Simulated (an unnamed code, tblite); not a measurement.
Forces on AlMe2I (C₂H₆AlI) at its PBE-D4/def2-SVP geometry. Total charge 0; singlet.

In the def2 sets I takes a core potential; there is no spin–orbit coupling. The xTB rows come from tblite.

GFN1-xTB (tblite), largest force 0.58 eV/Å:

```xyz
10
positions Å, forces eV/Å
Al    0.362   -0.201   -0.439    0.164   -0.091   -0.198
C    -1.276   -1.213   -0.070   -0.508   -0.198    0.192
H    -2.170   -0.597   -0.310    0.292   -0.305    0.090
H    -1.347   -1.464    1.011   -0.040    0.023   -0.442
H    -1.344   -2.153   -0.651   -0.061    0.320    0.267
C     0.901    1.421    0.520    0.056    0.449    0.360
H     1.138    1.178    1.579   -0.050    0.164   -0.394
H     0.071    2.159    0.543    0.393   -0.211    0.012
H     1.791    1.910    0.077   -0.340   -0.099    0.227
I     1.873   -1.041   -2.262    0.094   -0.052   -0.113
```

GFN2-xTB (tblite), largest force 0.50 eV/Å:

```
Al -0.036 0.020 0.040
C -0.428 -0.139 0.154
H 0.287 -0.384 0.132
H -0.091 0.026 -0.492
H -0.102 0.278 0.257
C 0.047 0.351 0.318
H -0.054 0.251 -0.426
H 0.447 -0.219 0.053
H -0.303 -0.055 0.243
I 0.233 -0.129 -0.280
```

PBE0-D4/def2-TZVP (unnamed code), largest force 0.54 eV/Å:

```
Al -0.017 0.010 0.021
C -0.281 -0.145 0.076
H 0.415 -0.290 0.110
H 0.033 0.115 -0.507
H 0.043 0.458 0.279
C 0.072 0.261 0.181
H -0.106 0.115 -0.493
H 0.391 -0.344 -0.012
H -0.433 -0.244 0.207
I -0.115 0.064 0.139
```

Wall-clock with 10 atoms in the input: PBE0-D4/def2-TZVP single point in the unnamed code, 4.6 s on 2 threads, on AMD EPYC 7R13. Time covers all that its run computed. The hosts were shared, and the unnamed code was a development build.
